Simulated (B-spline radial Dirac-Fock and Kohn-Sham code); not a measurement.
## Pa⁶⁴⁺: scattering cross sections and density moments

System: the Pa⁶⁴⁺ ion, [Ar] 3d9.

Input of the calculation (task.json; shells as n, l, electrons):

```json
{"items": [{
  "Z": 91,
  "q": 64,
  "cfg": [[1, 0, 2], [2, 0, 2], [2, 1, 6], [3, 0, 2], [3, 1, 6], [3, 2, 9]],
  "A": 231,
  "rrms": 5.6995,
  "do": ["scatter"],
  "s": [0.0, 0.09, 0.11, 0.13, 0.16, 0.2, 0.24, 0.29, 0.35, 0.42, 0.51, 0.62, 0.75, 0.91, 1.1, 1.33, 1.61, 1.95, 2.36, 2.86, 3.47, 4.2, 5.08],
  "pz": [0, 0.1, 0.2, 0.3, 0.4, 0.5, 0.6, 0.8, 1.0, 1.2, 1.4, 1.6, 1.8, 2.0, 2.5, 3.0, 4.0, 5.0, 7.0, 10.0, 15.0, 20.0, 30.0, 40.0, 60.0, 100.0],
  "hv_scatter": [10000, 17479.3, 30000, 50000, 100000, 200000, 500000, 1000000]
}]}
```

Command: `python xray_run.py task.json out`

Calculated with a radial B-spline solver, using Dirac-Fock orbitals of the configuration average with a finite nucleus.

| Item | Value |
| --- | --- |
| Sum of ⟨r⟩ | 2.851 bohr |
| Sum of ⟨r²⟩ | 0.4203 bohr² |
| Sum of ⟨1/r⟩ | 613.74 per bohr |
| Langevin diamagnetic susceptibility | -0.333 × 10⁻⁶ cm³/mol |
| Lamb shielding (α²/3)Σ⟨1/r⟩ | 10890 ppm |

Coherent scattering is the Thomson cross section weighted by f₀², without anomalous dispersion; incoherent scattering is Klein-Nishina weighted by S. The Lamb formula is the non-relativistic shielding expression. Electron correlation is left out. A dash stands where the photon energy is too low for the impulse approximation behind that column.

```
hν (keV)  coherent (b)  incoherent (b)  incoherent per electron (b)
      10         450.9               –                            –
 17.4793         392.3               –                            –
      30         281.2               –                            –
      50         159.7           5.407                        0.200
     100         60.81           7.944                        0.294
     200         19.61           8.628                        0.320
     500         3.851           7.193                        0.266
    1000         1.036           5.511                        0.204
```

Incoherent scattering overtakes coherent scattering between 200 and 500 keV.
